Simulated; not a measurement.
Starting geometry of a relaxation: H9Si4 (intended: SMILES [SiH2][SiH]([SiH3])[SiH3]), flat 2D drawing taken as the geometry.

```xyz
13

Si    -2.2629     1.2891     0.0000
Si    -0.0066     0.7527     0.0000
Si     2.2497     0.2163     0.0000
Si    -0.5430    -1.5036     0.0000
H     -2.6826     2.6947     0.0000
H     -3.3928     0.3535     0.0000
H      0.3374     2.1997     0.0000
H      3.6761    -0.1228     0.0000
H      2.5892     1.6445     0.0000
H      2.0869    -1.2412     0.0000
H     -0.8819    -2.9290     0.0000
H      0.8291    -2.0132     0.0000
H     -1.9987    -1.3410     0.0000
```
Charge 0, spin multiplicity 2.

Task: Where does a relaxation with B3LYP (VWN5)/def2-TZVP, unrestricted take it?

Result: After 53 energy evaluations the energy has fallen by 278.5 kJ/mol and it ends as separated H7Si4 + H2 (closest contact H8···H10 5.8 Å). Against the intended bonding: No longer counted as bonds: Si3–H10 (1.47 → 7.26 Å), Si4–H12 (1.46 → 7.76 Å). Newly counted as bonds: H10–H12 (1.48 → 0.74 Å). The end point (Cs): no bound minimum reached, the pieces drift apart (imaginary modes left, in cm⁻¹: 432i, 233i; the mirror plane of the flat start holds the H7Si4 piece planar, at a saddle point that is unstable to bending its hydrogens, chiefly H7, out of the plane).

Final geometry:
```xyz
13

Si    -2.9509     2.1103     0.0000
Si    -0.6625     1.6998     0.0000
Si     1.6124     1.2294     0.0000
Si    -1.1002    -0.5488     0.0000
H     -3.5144     3.4905     0.0000
H     -4.0624     1.1199     0.0000
H     -0.3785     3.1973     0.0000
H      2.2604    -0.1108     0.0000
H      2.6591     2.2910     0.0000
H      4.4421    -5.4595     0.0000
H     -0.1021    -1.6586     0.0000
H      4.2477    -6.1779     0.0000
H     -2.4508    -1.1831     0.0000
```

Another start of this set ends 450.9 kJ/mol lower at this level (the intended structure, SMILES [SiH2][SiH]([SiH3])[SiH3]; C1). At the end point <S²> = 0.84. Which piece holds the spin is not read from the run. Bonds are judged by distance (1.2 times the sum of covalent radii, 1.32 for bridging hydrogen, 1.5 where pieces are held stiffly; atoms across a flat four-ring of two O, N, S or halogen bridges, and doubly bridged s-block atoms, are not joined).
